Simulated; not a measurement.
Z-matrix (Å, degrees):
```
C
H 1 1.0843
H 1 1.0843 2 114.69
B 1 1.5139 2 122.45 3 -172.76
O 4 1.3272 1 64.48 2 -93.90
H 4 1.1795 5 137.37 1 180.00
```
Charge +1, spin multiplicity 2.

The numbers are results of frozen-core CCSD(T)/cc-pVTZ // B3LYP-D3(BJ)/def2-TZVP, not measurements. The geometry is that of the parent before the electron was removed.

- HF energy = -138.82441 Ha
- MP2 correlation energy = -0.45332 Ha

### Question
Estimate the CCSD correlation energy, the (T) correction, the total energy and the T1 diagnostic.

### Answer

```
Item                            Result
-----------------------  -------------
CCSD correlation energy    -0.47925 Ha
(T) correction             -0.02028 Ha
CCSD(T) total energy     -139.32395 Ha
T1 diagnostic                    0.028
```
